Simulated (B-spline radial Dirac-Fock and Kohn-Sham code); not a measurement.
**Core-hole lifetimes of Bi⁺**

System: bismuth as Bi⁺, configuration [Xe] 4f14 5d10 6s2 6p2, inside a Watson sphere of charge -1 and radius 2.2 Å (a model of the Madelung potential; inside it an electron's potential energy is raised by 6.5 eV).

Level of theory: one-electron (LDA, Dirac) transition rates at Dirac-Fock energies; a radial B-spline solver.

Partial widths are in eV. Coster-Kronig decay leaves a hole in the same principal shell; its rates are the weakest part of the model, often 1.5 to 2.5 times too large and more for N holes. Holes without an open Auger channel, or with an unreliable SCF state, are not listed.

| hole | radiative | Auger | Coster-Kronig | total | fluorescence yield | lifetime (fs) |
| --- | --- | --- | --- | --- | --- | --- |
| K (1s) | 59.7 | 1.77 | 0 | 61.5 | 0.971 | 0.0107 |
| L1 (2s) | 1.45 | 2.08 | 11.1 | 14.6 | ? | ? |
| L2 (2p1/2) | 2.51 | 2.98 | 0.778 | 6.27 | 0.400 | 0.105 |
| L3 (2p3/2) | 2.19 | 4.07 | 0 | 6.25 | 0.350 | 0.105 |
| M1 (3s) | 0.0593 | 1.34 | 17.4 | 18.8 | 0.00316 | 0.0350 |
| M2 (3p1/2) | 0.0661 | 1.45 | 12.7 | 14.2 | 0.00466 | 0.0464 |
| M3 (3p3/2) | 0.0713 | 1.88 | 8.89 | 10.8 | 0.00658 | 0.0607 |
| M4 (3d3/2) | 0.0889 | 2.54 | 0.153 | 2.79 | 0.0319 | 0.236 |
| M5 (3d5/2) | 0.0834 | 2.69 | 0 | 2.77 | 0.0301 | 0.238 |
| N1 (4s) | 0.00252 | 0.258 | 14.4 | 14.6 | 0.000173 | 0.0450 |
| N2 (4p1/2) | 0.00374 | 0.268 | 13.1 | 13.4 | 0.000280 | 0.0492 |
| N3 (4p3/2) | 0.00252 | 0.295 | 8.85 | 9.15 | 0.000275 | 0.0720 |
| N4 (4d3/2) | 0.00232 | 0.407 | 6.91 | 7.32 | 0.000317 | 0.0899 |
| N5 (4d5/2) | 0.00193 | 0.461 | 6.24 | 6.70 | 0.000288 | 0.0982 |
| N6 (4f5/2) | 2.67e-05 | 0.184 | 0 | 0.184 | 0.000145 | 3.58 |
| N7 (4f7/2) | 2.44e-05 | 0.182 | 0 | 0.182 | 0.000134 | 3.61 |

Task: What are the fluorescence yield and the lifetime of the L1 (2s) hole?

Result: The yield is the radiative width over the total, 0.0993, and the lifetime is ħ/Γ = 0.0451 fs.

Values without a named source are computed, but for edge energies of neutral atoms, which are taken from tables.
